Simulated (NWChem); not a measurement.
|  | SMILES | formula | geometry optimised at |
|---|---|---|---|
| A | Cl[SiH](Cl)Cl | SiHCl3 | PBE0/def2-SVP |
| B | CC(F)F | C2H4F2 | PBE0/def2-SVP |
| C | Cl[SiH](Br)Cl | SiHBrCl2 | PBE0/def2-SVP |
| D | Br/C=C\Br | C2H2Br2 | PBE0/def2-SVP |

### Question
Rank by solvation free energy in water, lowest first, as NWChem gives it at PBE0/def2-SVP with SMD on gas-phase geometries.

### Answer
D (-1.4 kcal/mol), B (-0.6 kcal/mol), C (0.0 kcal/mol), A (0.6 kcal/mol)
